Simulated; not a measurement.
Reactions of CH$_{4}$FNSSi (`N[Si]1(F)CS1`).

Calculated with an electronic-structure code (gas phase, PBE0-D4/def2-TZVP geometries, no zero-point term in ΔE). CCSD(T)/CBS is the MP2 limit (def2-TZVPP, def2-QZVPP) plus CCSD(T) − MP2 in def2-TZVPP, frozen cores. This one scheme is used for every species. Functionals use def2-TZVPP. Elements past krypton have def2 core potentials. For Ge, Se, W outer-core shells are correlated without core-valence functions, which leaves a few kJ/mol of doubt a bond. Scalar relativity is left out up to krypton. One conformer a species, not always the lowest.

```csv
reaction,MP2/CBS(def2) (kcal/mol),B2PLYP (kcal/mol),ωB97M-V (kcal/mol)
`N[Si]1(F)CS1` + `FC=[Se]` → `F[SiH]1CS1` + `NC(F)=[Se]`,11.1,8.8,8.0
`N[Si]1(F)CS1` + `N#C[SiH3]` → `F[Si]1([SiH3])CS1` + `N#CN`,37.6,34.0,34.3
`N[Si]1(F)CS1` + `CN[CH2][GeH3]` → `F[Si]1([GeH3])CS1` + `CNCN`,21.7,19.4,19.5
`N[Si]1(F)CS1` + `[CH3][W](=[NH])(=[NH])[F]` → `C[Si]1(F)CS1` + `[NH]=[W](=[NH])([NH2])[F]`,-4.9,-5.9,-5.8
```

**Question.** Give the CCSD(T)/CBS values in the same order. (Best estimate.)

**Answer.** The program gave: 11.2, 35.6, 20.0, -5.1 kcal/mol.

Largest T1 diagnostic: 0.020, for `[CH3][W](=[NH])(=[NH])[F]`.

Wall-clock times of runs on species here (4 to 13 atoms): PBE0-D4/def2-TZVPP single point (13 runs), 0.65 to 4.1 s each; PBE0-D4/def2-TZVP vibrational analysis (9 runs), 12 s to 4.1 min each. They ran on 2 to 4 threads of various AMD EPYC, Arm Neoverse and Intel Xeon processors (where recorded). Some hosts were shared, and the program was a development build.
